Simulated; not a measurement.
Results of a calculation; reference values are marked as such.
Fr3+, configuration [Hg] 6p4. Code: a radial shooting solver on a logarithmic mesh with Libxc functionals. Model: scalar-relativistic Kohn-Sham, r2SCAN, spin-polarised, spherical densities, finite nucleus; open shells are filled with parallel spins first (spin-orbit coupling, left out, can overturn this in heavy ions); meta-GGA in the generalised Kohn-Sham scheme; Fermi nuclear charge, rms radius 5.6951 fm.

Normalised radial functions P(r) = r R(r), r in bohr:

| r | 5d down | 6s down | 6p down |
|---|---|---|---|
| 0.001405 | 0.0000 | 0.0644 | 0.0027 |
| 0.0022 | 0.0001 | 0.0834 | 0.0056 |
| 0.003415 | 0.0005 | 0.1018 | 0.0113 |
| 0.005345 | 0.0015 | 0.1130 | 0.0225 |
| 0.0083 | 0.0048 | 0.1032 | 0.0428 |
| 0.01299 | 0.0148 | 0.0536 | 0.0763 |
| 0.02033 | 0.0434 | -0.0449 | 0.1190 |
| 0.03157 | 0.1122 | -0.1505 | 0.1433 |
| 0.04941 | 0.2471 | -0.1453 | 0.0884 |
| 0.07673 | 0.3991 | 0.0650 | -0.0779 |
| 0.1201 | 0.3463 | 0.2423 | -0.1984 |
| 0.1865 | -0.1430 | -0.0550 | 0.0165 |
| 0.2919 | -0.6098 | -0.3310 | 0.2835 |
| 0.4568 | -0.0677 | 0.2470 | -0.0909 |
| 0.7093 | 0.9462 | 0.4081 | -0.4258 |
| 1.11 | 1.0233 | -0.5452 | 0.1995 |
| 1.724 | 0.4130 | -0.8905 | 0.8086 |
| 2.698 | 0.0610 | -0.3681 | 0.5595 |
| 4.189 | 0.0024 | -0.0429 | 0.1265 |
| 6.557 | 0.0000 | -0.0008 | 0.0063 |

5d down: eigenvalue -86.417 eV, 2 radial nodes at r = 0.169, 0.470 bohr, <r> = 1.03 bohr, 90 % of the charge inside 1.51 bohr. 6s down: eigenvalue -54.141 eV, 5 radial nodes at r = 0.0170, 0.0690, 0.177, 0.394, 0.880 bohr, <r> = 1.71 bohr, 90 % of the charge inside 2.44 bohr. 6p down: eigenvalue -35.792 eV, 4 radial nodes at r = 0.0641, 0.183, 0.427, 1.00 bohr, <r> = 2.07 bohr, 90 % of the charge inside 2.97 bohr.

Time and hardware: the run behind this took 0.35 s on one thread (processor not recorded).
